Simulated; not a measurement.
Results of a calculation; reference values are marked as such.
Q: All-electron atom: Np in [Rn] 5f(up 3, down 1) 6d(up 0.5, down 0.5) 7s2 (fractional occupations, a model configuration). Code: a radial shooting solver on a logarithmic mesh with Libxc functionals. Model: scalar-relativistic Kohn-Sham, PBE, spin-polarised, spherical densities, point nucleus. Some entries of the table are withheld. Estimate them.

| orbital | occ. | eigenvalue (eV) | <r> (bohr) | <1/r> (bohr^-1) |
|---|---|---|---|---|
| 1s down | 1 | -119230.2 | 0.01341 | 125.5 |
| 1s up | 1 | -119230.2 | 0.01341 | 125.5 |
| 2s up | 1 | -22385.99 | 0.05633 | 29.57 |
| 2s down | 1 | -22385.98 | 0.05633 | 29.57 |
| 2p up | 3 | -18511.73 | 0.05269 | 24.49 |
| 2p down | 3 | -18511.73 | 0.05269 | 24.49 |
| 3s up | 1 | -5673.195 | 0.1454 | 10.88 |
| 3s down | 1 | -5673.007 | 0.1454 | 10.88 |
| 3p up | 3 | -4601.313 | 0.1500 | 9.458 |
| 3p down | 3 | -4601.116 | 0.1500 | 9.458 |
| 3d up | 5 | -3690.846 | 0.1365 | 8.764 |
| 3d down | 5 | -3690.693 | 0.1365 | 8.764 |
| 4s up | 1 | -1456.147 | 0.3145 | 4.750 |
| 4s down | 1 | -1456.023 | 0.3145 | 4.750 |
| 4p up | 3 | -1106.386 | 0.3394 | 4.163 |
| 4p down | 3 | -1106.284 | 0.3394 | 4.163 |
| 4d up | 5 | -760.9732 | 0.3520 | 3.760 |
| 4d down | 5 | -760.8618 | 0.3520 | 3.760 |
| 4f up | 7 | -396.8349 | 0.3474 | 3.418 |
| 4f down | 7 | -396.6547 | 0.3473 | 3.418 |
| 5s up | 1 | -326.2409 | 0.6528 | 2.148 |
| 5s down | 1 | -325.6190 | 0.6523 | 2.150 |
| 5p up | 3 | -217.7114 | 0.7359 | 1.848 |
| 5p down | 3 | -216.8735 | 0.7350 | 1.851 |
| 5d up | 5 | -105.1187 | 0.8621 | 1.536 |
| 5d down | 5 | -104.0558 | 0.8609 | 1.538 |
| 6s up | 1 | -50.4685 | 1.434 | 0.9201 |
| 6s down | 1 | -49.3421 | 1.439 | 0.9166 |
| 6p up | 3 | -24.3848 | (1) | 0.7280 |
| 6p down | 3 | -23.5310 | (2) | 0.7221 |
| 5f up | 3 | -4.7631 | 1.399 | 0.9635 |
| 7s up | 1 | -4.3701 | 3.973 | 0.3150 |
| 7s down | 1 | -4.2359 | 4.030 | 0.3101 |
| 5f down | 1 | -3.6783 | 1.428 | 0.9527 |
| 6d up | 0.5 | -2.4041 | 3.195 | 0.4091 |
| 6d down | 0.5 | -2.1107 | 3.322 | 0.3944 |

A: 
(1) 6p up <r> (bohr): 1.775
(2) 6p down <r> (bohr): 1.788

Time and hardware: the run behind this took 0.53 s of wall time on one thread (processor not recorded).
